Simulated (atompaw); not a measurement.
**Scattering properties, PAW (atompaw) potential for holmium**

atompaw 4.2.0.5 input, output lines left out:

```
Ho 67
LDA-PW scalarrelativistic loggrid 2001 logderivrange -6 5 276
6 6 5 4 0 0
6 1 0
5 2 0
4 3 11
0 0 0
c
c
c
c
v
v
c
c
c
v
v
c
c
v
v
3
3.00 2.85 2.50 2.90
n
n
y
4.1
n
y
0.55
n
custom rrkj gramschmidtortho sinc
4 1 troulliermartins
2.15
1.95
2.50
2.20
3.00
3.00
0.90
0.90
```

The phase is arctan(r·u′/u) with u = r·R(r), unwrapped; energies in Ry, scanned from -6 to 5 Ry. A pole is an energy at which the radial function vanishes at the test radius. The pseudo phase is shifted by a multiple of π to meet the all-electron one at the reference energy, and phase errors are pseudo minus all-electron; the curves can meet again beyond the range given. Levels narrower than the energy grid can be missing from the lists of poles.

Question: For each channel, where are the poles, and over which energies does the pseudopotential scatter like the atom?

Answer:

```json
{"channel": "s", "radius (bohr)": "3.01", "reference energy (Ry)": "-0.29", "poles, all-electron": "-3.68, 1.99", "poles, pseudo": "-3.68, 1.99", "unbroken range about the reference energy with phases within 0.05 rad": "below 4.6", "phase error 1 Ry above the reference energy (rad)": "+0.000"}
{"channel": "p", "radius (bohr)": "3.01", "reference energy (Ry)": "-0.09", "poles, all-electron": "-1.81, 3.27", "poles, pseudo": "-1.81, 2.79", "unbroken range about the reference energy with phases within 0.05 rad": "below 2.9", "phase error 1 Ry above the reference energy (rad)": "-0.028"}
{"channel": "d", "radius (bohr)": "3.01", "reference energy (Ry)": "-0.09", "poles, all-electron": "0.63", "poles, pseudo": "0.62", "unbroken range about the reference energy with phases within 0.05 rad": "the whole range", "phase error 1 Ry above the reference energy (rad)": "-0.004"}
{"channel": "f", "radius (bohr)": "3.01", "reference energy (Ry)": "-0.25", "poles, all-electron": "-0.22, 3.32", "poles, pseudo": "-0.22, 3.31", "unbroken range about the reference energy with phases within 0.05 rad": "the whole range", "phase error 1 Ry above the reference energy (rad)": "-0.000"}
```

Phases in the f channel:

```
E (Ry)  all-electron  pseudo
 -6.00         1.442   1.442
 -5.76         1.440   1.440
 -5.52         1.437   1.437
 -5.28         1.435   1.435
 -5.04         1.432   1.432
 -4.80         1.429   1.429
 -4.56         1.426   1.426
 -4.32         1.422   1.422
 -4.08         1.419   1.419
 -3.84         1.415   1.415
 -3.60         1.410   1.410
 -3.36         1.406   1.406
 -3.12         1.401   1.401
 -2.88         1.395   1.395
 -2.64         1.389   1.389
 -2.40         1.382   1.382
 -2.16         1.374   1.374
 -1.92         1.365   1.365
 -1.68         1.355   1.355
 -1.44         1.343   1.343
 -1.20         1.329   1.329
 -0.96         1.311   1.311
 -0.72         1.287   1.287
 -0.48         1.240   1.240
 -0.24        -1.375  -1.375
  0.00        -1.865  -1.865
  0.24        -1.929  -1.929
  0.48        -1.996  -1.996
  0.72        -2.091  -2.091
  0.96        -2.245  -2.245
  1.20        -2.530  -2.530
  1.44        -3.077  -3.077
  1.68        -3.749  -3.749
  1.92        -4.165  -4.165
  2.16        -4.378  -4.379
  2.40        -4.501  -4.501
  2.64        -4.580  -4.580
  2.88        -4.636  -4.637
  3.12        -4.681  -4.682
  3.36        -4.718  -4.719
  3.60        -4.752  -4.753
  3.84        -4.784  -4.787
  4.08        -4.818  -4.822
  4.32        -4.856  -4.863
  4.56        -4.902  -4.914
  4.80        -4.965  -4.987
```

Cost: the atompaw run behind this needed 94 s on one thread (processor not recorded).
